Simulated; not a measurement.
## Reading a saddle point

A first-order saddle point of C3H9F3NSi, doublet, PBE0-D4/def2-TZVP, with one imaginary mode of 1011i cm⁻¹:

```xyz
17
angstrom
H 1.0027 0.5885 0.7049
C 1.1343 0.1041 -0.4257
N -0.0970 -0.3502 -0.9386
C -1.0227 0.6931 -1.3234
Si -0.6736 -1.9480 -0.5935
C 0.7143 1.1343 2.1216
F 1.0571 2.4144 2.2220
F 1.3724 0.4342 3.0396
F -0.5938 1.0182 2.3442
H 1.5580 0.9253 -1.0129
H 1.8601 -0.7009 -0.2988
H -0.5453 1.3774 -2.0332
H -1.3675 1.2829 -0.4640
H -1.8986 0.2604 -1.8106
H -1.6694 -2.2970 -1.6385
H -1.3310 -2.0807 0.7386
H 0.5000 -2.8562 -0.6315
```

Basis: def2-TZVPP and def2-QZVPP; cores frozen in the correlated methods; orbitals are unrestricted. Extrapolation: Hartree–Fock as exp(−7.88 √X), correlation as X^−2.97.

Q: Which contacts change along the imaginary mode, and what lies on either side? (A judgement: the text doesn't fix the answer.)

A: By the calculation: The step is C₂H₉NSi (CN(C)[SiH3]) + CF₃ ([F][C]([F])[F]) → C₂H₈NSi ([CH2][N]([CH3])[SiH3]) + CHF₃ ([F][CH]([F])[F]), with the molecules in contact on both sides. Shortening one way: H1–C6; lengthening the same way: H1–C2.
| pair | one side (Å) | saddle (Å) | other side (Å) |
| --- | --- | --- | --- |
| H1–C6 | 3.19 | 1.55 | 1.10 |
| H1–C2 | 1.10 | 1.24 | 2.47 |

Q: Which side is lower, and how far does the saddle lie above each? (To be estimated.)

A: The calculation gives: The side with H1–C6 short is lower by 70.4 kJ/mol; the saddle lies 108.8 kJ/mol above it and 38.3 kJ/mol above the other (CCSD(T) at an estimated basis limit (MP2 extrapolated from triple and quadruple zeta, plus CCSD(T) − MP2 in triple zeta); electronic energies).

No T1 diagnostic of these runs exceeds 0.016. ⟨S²⟩ of the unrestricted Hartree–Fock references: 0.75 to 0.78 (a pure state has 0.75).

Radical steps of this kind take place in plasma deposition and etching.

Labels in which every atom is bracketed show which atoms are joined, not bond orders.

For scale, one of the runs: CCSD(T)/def2-TZVPP, 385 basis functions, launched by `dft run in.yaml --threads 4 --pin off --events-out ev --progress --plain --max-ram 66560MiB --backend cuda --devices 0, --max-vram 37GiB`. The run took 3.1 min on 4 CPU threads of an AMD EPYC 7R13 and a share of one NVIDIA H100 (shared host), with 1.7 GiB of host memory at its peak.
